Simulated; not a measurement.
Program: an electronic-structure code.

Input:

```yaml
crystal:
  periodic: [false, false, false]
  atoms:
    - { symbol: Zr, position_ang: [-0.076685, -0.327757, 0.014429] }
    - { symbol: "N", position_ang: [-0.234459, -0.312194, 2.045037] }
    - { symbol: H, position_ang: [-1.066481, 0.001067, 2.562744] }
    - { symbol: H, position_ang: [0.51819, -0.474944, 2.72475] }
    - { symbol: O, position_ang: [1.798627, -0.501705, -0.439304] }
    - { symbol: H, position_ang: [2.519104, -0.918208, -0.935422] }
    - { symbol: Cl, position_ang: [-1.097276, 1.58966, -1.030647] }
    - { symbol: "N", position_ang: [-1.126536, -1.964216, -0.600355] }
    - { symbol: H, position_ang: [-1.581497, -2.676824, -0.018445] }
    - { symbol: H, position_ang: [-1.284139, -2.212949, -1.585129] }
    - { symbol: P, position_ang: [1.696944, 3.484895, 1.762955] }
    - { symbol: H, position_ang: [2.726171, 2.725711, 1.10014] }
    - { symbol: H, position_ang: [0.836794, 3.443204, 0.609122] }
    - { symbol: H, position_ang: [1.094241, 2.295461, 2.313826] }
basis:
  gaussian: { orbitals: def2-SVP }
hamiltonian:
  xc: pbe
neb:
  order_check: false
  images: 0
  f_tol: 0.05
  max_iterations: 8
  final_atoms:
    - { symbol: Zr, position_ang: [0.34850202, 0.36051223, -0.24416648] }
    - { symbol: "N", position_ang: [0.43951826, -0.21889796, 2.13979015] }
    - { symbol: H, position_ang: [0.31540112, -1.22958236, 2.29308194] }
    - { symbol: H, position_ang: [1.35929368, 0.03028989, 2.52946543] }
    - { symbol: O, position_ang: [2.08800781, -0.50697857, -0.34807033] }
    - { symbol: H, position_ang: [2.62256697, -1.26593479, -0.62583392] }
    - { symbol: Cl, position_ang: [-0.08347449, 1.16865884, -2.45681314] }
    - { symbol: "N", position_ang: [-1.30228834, -0.84480915, -0.04589313] }
    - { symbol: H, position_ang: [-1.83639818, -1.16470086, 0.76932324] }
    - { symbol: H, position_ang: [-1.79761923, -1.16920221, -0.8867684] }
    - { symbol: P, position_ang: [0.33143666, 2.71151724, 1.05652434] }
    - { symbol: H, position_ang: [1.63382956, 2.52118994, 1.65643384] }
    - { symbol: H, position_ang: [0.8626245, 3.48939137, -0.03220384] }
    - { symbol: H, position_ang: [-0.25840234, 0.26974737, 2.7188313] }
  initial_path:
    images:
      - { positions_ang: [[-0.076685, -0.327757, 0.014429], [-0.234459, -0.312194, 2.045037], [-1.066481, 0.001067, 2.562744], [0.51819, -0.474944, 2.72475], [1.798627, -0.501705, -0.439304], [2.519104, -0.918208, -0.935422], [-1.097276, 1.58966, -1.030647], [-1.126536, -1.964216, -0.600355], [-1.581497, -2.676824, -0.018445], [-1.284139, -2.212949, -1.585129], [1.696944, 3.484895, 1.762955], [2.726171, 2.725711, 1.10014], [0.836794, 3.443204, 0.609122], [1.094241, 2.295461, 2.313826]] }
      - { positions_ang: [[-0.05062287, -0.21975766, 0.00995703], [-0.15547332, -0.20686743, 2.21702526], [-1.00188571, -0.08964551, 2.7392143], [0.6381613, -0.22270736, 2.84644799], [1.85015119, -0.33259851, -0.5225618], [2.43777354, -0.92712549, -0.89131525], [-1.13075789, 1.74080303, -0.96835004], [-1.09406682, -1.91460093, -0.64328661], [-1.57441613, -2.59547933, -0.02920347], [-1.18698388, -2.16443044, -1.6427946], [1.48566713, 3.15901025, 1.47470449], [2.54309313, 2.57532276, 1.31597979], [1.04978886, 3.38715851, 0.33180632], [0.91256947, 1.96211911, 2.2860776]] }
      - { positions_ang: [[-0.02456073, -0.11175832, 0.00548506], [-0.07648763, -0.10154086, 2.38901352], [-0.93729042, -0.18035801, 2.91568459], [0.75813261, 0.02952928, 2.96814599], [1.90167538, -0.16349203, -0.60581961], [2.35644309, -0.93604297, -0.84720851], [-1.16423978, 1.89194606, -0.90605308], [-1.06159764, -1.86498587, -0.68621821], [-1.56733525, -2.51413466, -0.03996195], [-1.08982877, -2.11591187, -1.70046021], [1.27439026, 2.8331255, 1.18645398], [2.36001525, 2.42493452, 1.53181959], [1.26278371, 3.33111301, 0.05449064], [0.73089794, 1.62877722, 2.25832919]] }
      - { positions_ang: [[0.0015014, -0.00375897, 0.00101309], [0.00249805, 0.00378571, 2.56100178], [-0.87269514, -0.27107052, 3.09215489], [0.87810391, 0.28176592, 3.08984398], [1.95319956, 0.00561446, -0.68907741], [2.27511263, -0.94496046, -0.80310176], [-1.19772166, 2.04308908, -0.84375612], [-1.02912845, -1.8153708, -0.72914982], [-1.56025438, -2.43278999, -0.05072042], [-0.99267365, -2.06739331, -1.75812581], [1.06311339, 2.50724075, 0.89820347], [2.17693738, 2.27454628, 1.74765938], [1.47577857, 3.27506752, -0.22282503], [0.54922641, 1.29543534, 2.23058079]] }
      - { positions_ang: [[0.11716827, 0.11766476, -0.08071343], [0.14817145, -0.07044218, 2.4205979], [-0.47666305, -0.59057446, 2.82579724], [1.0385005, 0.19794058, 2.90305113], [1.99813564, -0.16524988, -0.57540839], [2.39093074, -1.0519519, -0.74401248], [-0.82630594, 1.75161234, -1.38144179], [-1.12018175, -1.49185025, -0.50139759], [-1.65230231, -2.01009361, 0.22262747], [-1.26098884, -1.76799628, -1.46767334], [0.81922114, 2.57533291, 0.95097709], [1.99590144, 2.35676083, 1.71725087], [1.27139388, 3.3465088, -0.15928464], [0.28001683, 0.95353935, 2.39333096]] }
      - { positions_ang: [[0.23283514, 0.23908849, -0.16243996], [0.29384486, -0.14467007, 2.28019403], [-0.08063096, -0.91007841, 2.55943959], [1.19889709, 0.11411523, 2.71625828], [2.04307173, -0.33611423, -0.46173936], [2.50674886, -1.15894335, -0.6849232], [-0.45489021, 1.46013559, -1.91912746], [-1.21123504, -1.1683297, -0.27364536], [-1.74435025, -1.58739724, 0.49597535], [-1.52930404, -1.46859925, -1.17722087], [0.5753289, 2.64342508, 1.00375071], [1.8148655, 2.43897539, 1.68684235], [1.06700919, 3.41795009, -0.09574424], [0.01080725, 0.61164336, 2.55608113]] }
      - { positions_ang: [[0.34850202, 0.36051223, -0.24416648], [0.43951826, -0.21889796, 2.13979015], [0.31540112, -1.22958236, 2.29308194], [1.35929368, 0.03028989, 2.52946543], [2.08800781, -0.50697857, -0.34807033], [2.62256697, -1.26593479, -0.62583392], [-0.08347449, 1.16865884, -2.45681314], [-1.30228834, -0.84480915, -0.04589313], [-1.83639818, -1.16470086, 0.76932324], [-1.79761923, -1.16920221, -0.8867684], [0.33143666, 2.71151724, 1.05652434], [1.63382956, 2.52118994, 1.65643384], [0.8626245, 3.48939137, -0.03220384], [-0.25840234, 0.26974737, 2.7188313]] }
```

Command:

```bash
$ dft run input.yaml --threads 4 --pin off --max-ram 5120MiB --backend cpu --events-out ev --progress --plain --runs-dir out
```

**Question.** What does the program answer?

**Answer.** The program refused the input.

```
Error: 2 input errors — fix all and re-run
  1. invalid value for `neb.images`: must be ≥ 1; got 0
  2. invalid value for `neb.initial_path`: its number of entries is 7 where neb.images is 0 — a listed band holds both endpoints and every movable image in path order, neb.images + 2 = 2 entries, and is never re-spaced: set neb.images to 5, or list 2 entries
```

Run time: the PBE/def2-SVP path search behind this (14 atoms in its input) lasted 0.03 s of wall time on 4 threads of Arm Neoverse V2. The host was shared with other jobs. The program was a development build.
